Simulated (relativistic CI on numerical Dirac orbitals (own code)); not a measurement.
# Hs C: sensitivity of the levels to the model

Base calculation: Dirac-Coulomb-Breit CI, orbitals from a KLI potential per configuration, model QED (radiative potential, 1s self-energy scaled to tabulated hydrogen-like ionisation energies), unscaled Slater integrals.

Configurations in the expansion (outside the closed core 1s2): 2s²2p⁵, 2s2p⁶, 2s²2p⁴3s, 2s²2p⁴3p, 2s²2p⁴3d, 2p⁶3s, 2p⁶3p, 2s2p⁵3s, 2p⁶3d, 2s2p⁵3p, 2s²2p⁴4s, 2s²2p⁴4p, 2s2p⁵3d, 2s²2p⁴4d, 2s²2p³3s², 2s²2p⁴4f, 2s²2p³3s3p, 2s²2p⁴5s, 2s²2p³3s3d, 2s²2p⁴5p, 2s²2p³3p², 2s²2p⁴5d, 2s²2p⁴5f, 2s²2p⁴5g, 2s²2p³3p3d, 2s²2p³3d², 2s2p⁴3s², 2s2p⁵4s, 2s2p⁵4p, 2s2p⁴3s3p, 2s2p⁵4d, 2s2p⁵4f, 2s2p⁴3s3d, 2s2p⁴3p², 2s2p⁴3p3d, 2s2p⁵5s. Levels of other configurations are missing.

Variants: (1) P86 correlation estimate. Shifts of the energy above 2s²2p⁵ ²P°3/2, in eV, for the lowest level and the first level of each name with at least 55 % of one term (blank where a level changes its place among those of its configuration and J or its character, or is not in the variant):

```csv
Level,Base,Δ(1)
2s²2p⁵ ²P°3/2,0.0,0.0
2s²2p⁵ ²P°1/2,8999.2,0.0
2s2p⁶ ²S1/2,9877.3,0.0
2s²2p⁴3s ⁴P5/2,17407.9,+1.1
2s²2p⁴3s ²P3/2,17428.1,+1.1
2s²2p⁴3s ²S1/2,17527.6,+1.1
2s²2p⁴3p ²P°1/2,17772.0,+1.2
2s²2p⁴3p ⁴D°7/2,20240.9,+1.2
2s²2p⁴3d ²D3/2,20591.4,+1.1
2s²2p⁴3d ⁴F9/2,20974.3,+1.1
2s²2p⁴3d ²P1/2,21000.1,+1.1
2s²2p⁴4s ⁴P5/2,26252.6,+1.5
2s²2p⁴4s ²P3/2,26258.9,+1.5
2s²2p⁴4s ²S1/2,26368.1,+1.5
2s²2p⁴3s ⁴P3/2,26456.1,+1.1
2s²2p⁴4p ²P°1/2,26466.5,+1.5
2s²2p⁴3s ²D5/2,26467.8,+1.1
2s²2p⁴3s ²P1/2,26472.6,+1.1
2s²2p⁴3s ²D3/2,26482.8,+1.1
2s2p⁵3s ⁴P°5/2,27201.8,+1.1
2s2p⁵3s ²P°3/2,27255.9,+1.1
2s2p⁵3s ²P°1/2,27362.2,+1.2
```

At this charge energies of transitions that change n are usually good to better than 1 %, and those within a shell (Δn = 0) to a few per cent.

Ionisation energy from the two ground configurations alone: base 36432.2 eV. The NIST ASD value (theoretical) is 36400 eV.

LS names give the leading component of a level, which can be under half, so a name can repeat, a term be missing and a line seem to break the LS rules.

Time and hardware: two timed runs behind this took 2.1 s of wall time each, on one thread (processor not recorded).
